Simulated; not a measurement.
Someone meant to run the program with HF/STO-3G on C6H14Sb, doublet, geometry from GFN2-xTB (the spin is typed, not shown lowest) (all electrons, no relativity).

The input:
Input:
```yaml
crystal:
  periodic: [false, false, false]
  atoms:
    - {symbol: Sb, position_ang: [0.66637525, -0.36675691, -0.11806336]}
    - {symbol: C, position_ang: [-0.58886340, -0.15738682, 1.71089265]}
    - {symbol: C, position_ang: [0.09925045, -0.80490697, 2.89651722]}
    - {symbol: C, position_ang: [-1.96556027, -0.74969027, 1.47935336]}
    - {symbol: H, position_ang: [-0.68135759, 0.91734440, 1.88866044]}
    - {symbol: H, position_ang: [-0.49288867, -0.67029389, 3.80223284]}
    - {symbol: H, position_ang: [0.22372232, -1.87390286, 2.73135241]}
    - {symbol: H, position_ang: [1.08204344, -0.36765828, 3.06415970]}
    - {symbol: H, position_ang: [-2.45607861, -0.28190314, 0.62762312]}
    - {symbol: H, position_ang: [-2.59736831, -0.60085677, 2.35605505]}
    - {symbol: H, position_ang: [-1.89516556, -1.82042057, 1.29299566]}
    - {symbol: C, position_ang: [-0.52085685, 1.15856620, -1.23395363]}
    - {symbol: C, position_ang: [-1.30060245, 0.50385211, -2.35845647]}
    - {symbol: C, position_ang: [0.39068187, 2.25052732, -1.76073781]}
    - {symbol: H, position_ang: [-1.21723126, 1.58910500, -0.51080292]}
    - {symbol: H, position_ang: [-1.48571740, 0.72478391, -2.51341387]}
    - {symbol: H, position_ang: [-0.62297226, 0.06143482, -3.08707079]}
    - {symbol: H, position_ang: [-1.95403993, -0.27997699, -1.97857144]}
    - {symbol: H, position_ang: [0.93930074, 2.72565980, -0.94910409]}
    - {symbol: H, position_ang: [-0.18988352, 3.01789007, -2.27423266]}
    - {symbol: H, position_ang: [1.11013757, 1.84211951, -2.46877670]}
basis:
  gaussian:
    orbitals: STO-3G
hamiltonian:
  xc: hf
magnetization: {spin_polarized: true, initial_magnetization: 1}
```

The log (banner, timings and long lists left out):

```
Functional definition: HF
906 factors; integrals over basis functions are off by at most 4.7e-5 eV
mean field evaluation 1: about -176353.2106 eV, gradient 1.4e1 eV
mean field evaluation 2: about -176353.5811 eV, gradient 1.4e1 eV
mean field evaluation 4: about -176355.2249 eV, gradient 1.3e0 eV
mean field evaluation 8: about -176355.2524 eV, gradient 8.7e-3 eV
mean field -176355.25238242 eV, -6480.9359871703 hartree, gradient 2.5e-5 eV, S^2 0.768012; 0 other end points of the search recorded, 0 dependent functions left out
reference -176355.25238242 eV, -6480.9359871703 hartree; 51, 50 occupied and 20, 21 virtual orbitals, 906 factors
Total energy: -176355.25238242 eV, -6480.9359871703 hartree
```

**Question.** Find the mistake and give the fix.

**Answer.** Two atoms were placed far too close. The run ends without an error, but with the wrong result: -6480.93599 Eh against -6483.97108 Eh for the correct input (3.04 Eh). Mend: move them back to a bonding distance.
```diff
-    - {symbol: H, position_ang: [-1.48571740, 0.72478391, -2.51341387]}
+    - {symbol: H, position_ang: [-1.91765228, 1.24029145, -2.87498113]}
```
